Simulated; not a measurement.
Calculated with an electronic-structure code (gas phase, PBE0-D4/def2-TZVP geometries, no zero-point term in ΔE). CCSD(T)/CBS is the MP2 limit (def2-TZVPP, def2-QZVPP) plus CCSD(T) − MP2 in def2-TZVPP, frozen cores. DFT in def2-TZVPP. For Br outer-core shells are correlated without core-valence functions, which leaves a few kJ/mol of doubt a bond. Scalar relativity is left out up to krypton. One conformer a species, not always the lowest. Close contacts that the SMILES don't draw, and that count in the energies: Br···Al 2.71 Å in `O=[C]([AlH2])CBr`.

Consider the ligand exchange at the Al–C bond: `O=[C]([AlH2])CBr` + `N=C(N)O` → `N=C(O)[NH][AlH2]` + `O=CCBr`.

```tsv
level	ΔE (kJ/mol)
PBE	-81.9
CCSD/def2-TZVPP	-102.7
CCSD(T)/def2-TZVPP	-98.6
MP2/CBS(def2)	-98.0
```

(1) What does CCSD(T)/CBS give? (Estimate.)

Largest T1 diagnostic among the species: 0.014.

Answers

(1) The program gave: -94.4 kJ/mol. The listed levels differ from it by 12.5, -8.3, -4.2, -3.6 kJ/mol.

In def2-TZVPP, CCSD(T) changes the Hartree–Fock value by +17.6 kJ/mol (the triples alone add +4.1 kJ/mol) and MP2 changes it by +14.0 kJ/mol. From PBE to PBE0 (25 % exact exchange), in def2-TZVPP and without D4, ΔE moves by −6.6 kJ/mol.

CCSD(T)/CBS has its own doubt, a few kJ/mol and more with outer-core shells, so smaller differences from it don't rank the levels.

Wall-clock times of runs on species here (7 to 10 atoms): PBE0-D4/def2-TZVPP single point (4 runs), 1.9 to 3.6 s each; PBE0-D4/def2-TZVP vibrational analysis (3 runs), 64 s to 2.6 min each. They ran on 2 to 4 threads of Arm Neoverse V2 or Intel Xeon Platinum 8488C. The hosts were shared, and the program was a development build.
